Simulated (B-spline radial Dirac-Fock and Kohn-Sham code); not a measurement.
**Ionisation of each subshell: Pa²¹⁺**

System: the Pa²¹⁺ ion, configuration 1s2 2s2 2p6 3s2 3p6 3d10 4s2 4p6 4d10 4f14 5s2 5p6 5d2; nuclear rms radius 5.6995 fm (A = 231).

The run's input, task.json:

```json
{"items": [{
  "Z": 91,
  "q": 21,
  "cfg": [[1, 0, 2], [2, 0, 2], [2, 1, 6], [3, 0, 2], [3, 1, 6], [3, 2, 10], [4, 0, 2], [4, 1, 6], [4, 2, 10], [4, 3, 14], [5, 0, 2], [5, 1, 6], [5, 2, 2]],
  "A": 231,
  "rrms": 5.6995,
  "do": ["binding"]
}]}
```

Run with: `python xray_run.py task.json out`

These are calculated numbers from a radial B-spline solver; the model is Dirac-Fock (average of configuration) total-energy differences with a finite nucleus, the Breit interaction including its frequency dependence, and self-energy and vacuum-polarisation corrections. No correlation. Energies are counted from the vacuum level.

All terms are in eV, carry their sign (relaxation lowers the binding energy) and add up to the binding energy; ⟨r⟩ is the mean radius of the orbital in the initial state.

| subshell | −ε (Koopmans) | relaxation | Breit | self-energy | vacuum polarisation | binding energy | ⟨r⟩ (bohr) |
| --- | --- | --- | --- | --- | --- | --- | --- |
| K | 113889.1 | -92.27 | -462.25 | -326.51 | 80.28 | 113088.4 | 0.014 |
| L1 | 21755.2 | -51.10 | -57.10 | -52.96 | 12.52 | 21606.5 | 0.057 |
| L2 | 20960.3 | -56.75 | -94.27 | -4.33 | 1.39 | 20806.4 | 0.047 |
| L3 | 17330.0 | -50.98 | -50.86 | -4.82 | -0.38 | 17223.0 | 0.057 |
| M1 | 5901.1 | -24.91 | -11.36 | -12.46 | 2.92 | 5855.3 | 0.149 |
| M2 | 5541.4 | -26.41 | -19.09 | -1.33 | 0.36 | 5495.0 | 0.141 |
| M3 | 4697.5 | -23.34 | -9.64 | -1.27 | -0.12 | 4663.2 | 0.159 |
| M4 | 4129.1 | -26.84 | -8.46 | 0.80 | -0.13 | 4094.5 | 0.137 |
| M5 | 3958.1 | -25.82 | -5.61 | 0.36 | -0.12 | 3926.9 | 0.142 |
| N1 | 1874.8 | -7.39 | -2.72 | -3.31 | 0.78 | 1862.1 | 0.325 |
| N2 | 1711.8 | -7.53 | -4.60 | -0.29 | 0.09 | 1699.4 | 0.323 |
| N3 | 1488.8 | -6.12 | -2.07 | -0.28 | -0.04 | 1480.3 | 0.357 |
| N4 | 1226.9 | -6.44 | -1.54 | 0.24 | -0.04 | 1219.1 | 0.355 |
| N5 | 1185.3 | -6.02 | -0.85 | 0.13 | -0.04 | 1178.5 | 0.365 |
| N6 | 842.5 | -6.73 | -0.16 | 0.21 | -0.03 | 835.8 | 0.353 |
| N7 | 831.8 | -6.50 | 0.15 | 0.17 | -0.03 | 825.6 | 0.358 |
| O1 | 747.9 | -0.96 | -0.75 | -0.90 | 0.21 | 745.5 | 0.658 |
| O2 | 677.0 | -0.96 | -1.19 | -0.07 | 0.02 | 674.8 | 0.677 |
| O3 | 617.3 | -0.73 | -0.53 | -0.06 | -0.01 | 616.0 | 0.736 |
| O4,5 | 511.7 | -0.57 | -0.24 | 0.05 | -0.01 | 510.9 | 0.802 |

For the deepest level, K (1s), the Breit terms make up -0.409 % of the binding energy, QED -0.218 % and orbital relaxation -0.082 %.

Spin-orbit splittings: 2p 3583.4 eV, 3p 831.8 eV, 3d 167.5 eV, 4p 219.1 eV, 4d 40.66 eV, 4f 10.21 eV, 5p 58.86 eV.

Going to the tabulated ground configuration of the next ion removes an electron from O4,5 (5d), computed at 510.9 eV. NIST lists 518 ± 4 eV as the ionisation energy of this species (theoretical), +7.10 eV from the computed value. Where a p, d or f shell is open in either ion the computed value averages over both j values and all terms, while the table refers to the lowest levels; that difference holds spin-orbit splitting (largest in heavy or highly charged ions), term energies where several electrons share open shells, and correlation, and it can reach 10 % or more.
